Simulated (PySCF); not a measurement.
# Spinor energies of U(65+) (uranium, charge +65)

Start: [Ar] 3d9; 3d3/2 filled at m_j = -3/2, -1/2, +1/2, +3/2; 3d5/2 filled at m_j = -3/2, -1/2, +1/2, +3/2, +5/2. Calculated with PySCF 2.14 in an even-tempered Gaussian basis (15 s from 22 bohr⁻², ratio 2.8; 13 p from 29 bohr⁻², ratio 2.8; 8 d from 29 bohr⁻², ratio 2.8; 3 f from 100 bohr⁻², ratio 3): generalised Hartree-Fock with the X2C-1e Hamiltonian and a Gaussian nucleus; one run each with spin-orbit coupling (SO) switched off, then screened by Boettger's factors.

```json
{"spinor shell": "1s1/2", "electrons": "2", "ε, spin-free (eV)": "-120678.7", "ε, screened SO (eV)": "-120602.4", "weight of nominal j (screened SO)": "1.000", "rms radius, screened SO (bohr)": "0.0153"}
{"spinor shell": "2s1/2", "electrons": "2", "ε, spin-free (eV)": "-26158.8", "ε, screened SO (eV)": "-26134.8", "weight of nominal j (screened SO)": "1.000", "rms radius, screened SO (bohr)": "0.0617"}
{"spinor shell": "2p1/2", "electrons": "2", "ε, spin-free (eV)": "-22514.8", "ε, screened SO (eV)": "-25359.9", "weight of nominal j (screened SO)": "1.000", "rms radius, screened SO (bohr)": "0.0517"}
{"spinor shell": "2p3/2", "electrons": "4", "ε, spin-free (eV)": "-22514.8", "ε, screened SO (eV)": "-21501.7", "weight of nominal j (screened SO)": "1.000", "rms radius, screened SO (bohr)": "0.0611"}
{"spinor shell": "3s1/2", "electrons": "2", "ε, spin-free (eV)": "-9557.0", "ε, screened SO (eV)": "-9550.1", "weight of nominal j (screened SO)": "1.000", "rms radius, screened SO (bohr)": "0.155"}
{"spinor shell": "3p1/2", "electrons": "2", "ε, spin-free (eV)": "-8512.7", "ε, screened SO (eV)": "-9216.2", "weight of nominal j (screened SO)": "1.000", "rms radius, screened SO (bohr)": "0.147"}
{"spinor shell": "3p3/2", "electrons": "4", "ε, spin-free (eV)": "-8512.7", "ε, screened SO (eV)": "-8254.9", "weight of nominal j (screened SO)": "1.000", "rms radius, screened SO (bohr)": "0.165"}
{"spinor shell": "3d3/2", "electrons": "4", "ε, spin-free (eV)": "-7650.3", "ε, screened SO (eV)": "-7767.4", "weight of nominal j (screened SO)": "0.999", "rms radius, screened SO (bohr)": "0.141"}
{"spinor shell": "3d5/2", "electrons": "5", "ε, spin-free (eV)": "-7650.3", "ε, screened SO (eV)": "-7569.6", "weight of nominal j (screened SO)": "0.999", "rms radius, screened SO (bohr)": "0.145"}
```

| quantity | spin-free | screened SO |
| --- | --- | --- |
| E (hartree) | -24035.21390 | -24118.57135 |
| M_J | 5/2 | 5/2 |
| ⟨J²⟩ | 8.750 | 8.750 |
| ⟨L²⟩ | 6.000 | 6.168 |
| ⟨S²⟩ | 0.750 | 0.918 |

Each row is a mean over spinors that exchange with the open shell spreads.

Breit and QED terms are absent; they matter most for the inner s and p1/2 levels.

Densities and radii are taken from the X2C orbitals without a picture-change correction, which distorts them close to the nucleus.

Without spin-orbit coupling the j labels of p, d and f shells carry no meaning; the spin-free column gives the mean over the occupied spinors of each nl shell.

Cost: of two timed runs behind this, the shorter took 4.6 s of wall time and the longer 5.3 s, on one thread of Arm Neoverse V1. The hosts were shared with other jobs, which can slow a run. Work shared with other runs, such as the integrals, isn't counted.
